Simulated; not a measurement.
Gas-phase electronic energies from the program, PBE0-D4/def2-TZVP geometries. CBS: MP2 limit from def2 TZ/QZ plus the TZ coupled-cluster correction, frozen cores. def2 core potentials past Kr. For Sn outer-core shells are correlated without core-valence functions, which leaves a few kJ/mol of doubt a bond. Each species was taken in one conformer, which may not be the lowest.

Consider the formal exchange of groups at a B–Sn bond: `[BH2][SnH]([CH3])[SiH3]` + `CC[SiH2]C` → `B[SiH](C)CC` + `[CH3][SnH2][SiH3]`.

`[BH2][SnH]([CH3])[SiH3]`:

Cartesian coordinates in Å:
```
B 0.764 0.040 -2.229
Sn -0.260 -0.552 -0.330
C -1.960 0.673 0.157
Si 1.453 -0.305 1.579
H 0.746 1.175 -2.605
H 1.392 -0.754 -2.862
H -0.765 -2.192 -0.341
H -2.360 0.386 1.129
H -1.663 1.721 0.188
H -2.738 0.547 -0.597
H 0.837 -0.693 2.877
H 1.904 1.110 1.685
H 2.650 -1.158 1.350
```

`CC[SiH2]C`:

```xyz
14

C     1.661    0.712    0.186
C     0.326    0.751    0.924
Si   -0.823   -0.671    0.494
C    -1.246   -0.697   -1.330
H     1.523    0.773   -0.897
H     2.310    1.542    0.478
H     2.203   -0.215    0.392
H    -0.197    1.691    0.714
H     0.491    0.736    2.007
H    -0.166   -1.959    0.866
H    -2.076   -0.556    1.295
H    -1.734    0.234   -1.630
H    -1.924   -1.521   -1.560
H    -0.349   -0.821   -1.941
```

`B[SiH](C)CC`:

```xyz
16

B     1.127   -1.372   -1.224
Si    0.155    0.277   -0.612
C    -1.184    0.834   -1.808
C    -0.525    0.161    1.143
C     0.537   -0.142    2.195
H     1.618   -2.155   -0.461
H     1.294   -1.592   -2.390
H     1.251    1.308   -0.609
H    -1.995    0.103   -1.856
H    -0.780    0.951   -2.816
H    -1.613    1.790   -1.499
H    -1.032    1.105    1.373
H    -1.306   -0.608    1.159
H     1.044   -1.088    1.990
H     0.106   -0.210    3.197
H     1.303    0.637    2.219
```

`[CH3][SnH2][SiH3]`:

Z-matrix (Å, degrees):
```
C
Sn 1 2.145
H 1 1.090 2 109.9
H 1 1.090 2 109.8 3 -120.0
H 1 1.090 2 109.9 3 120.0
Si 2 2.564 1 110.9 3 -60.2
H 2 1.713 1 109.0 3 178.4
H 2 1.713 1 109.0 3 61.2
H 6 1.487 2 111.1 1 179.8
H 6 1.488 2 110.2 1 59.5
H 6 1.488 2 110.2 1 -59.9
```

| species | MP2/def2-TZVPP energy (Eh) |
| --- | --- |
| `[BH2][SnH]([CH3])[SiH3]` | -570.81089 |
| `CC[SiH2]C` | -409.09617 |
| `B[SiH](C)CC` | -434.42832 |
| `[CH3][SnH2][SiH3]` | -545.46951 |

(1) Work out ΔE.

Largest T1 diagnostic among the species: 0.013.

## Answers

(1) ΔE = (-434.42832) + (-545.46951) − (-570.81089) − (-409.09617) = 0.00923 Eh = +24.2 kJ/mol. CCSD(T)/CBS gives +20.1 kJ/mol.

Wall-clock times of runs on species here (11 to 16 atoms): PBE0-D4/def2-TZVPP single point (4 runs), 1.9 to 3.3 s each; PBE0-D4/def2-TZVP relaxation (4 runs), 13 to 90 s each; PBE0-D4/def2-TZVP vibrational analysis (2 runs), 1.9 to 2 min each; CCSD(T)/def2-TZVPP single point (4 runs), 76 s to 9.3 min each. They ran on 4 threads of various AMD EPYC and Intel Xeon processors (where recorded). Some hosts were shared with other jobs. The program was a development build.
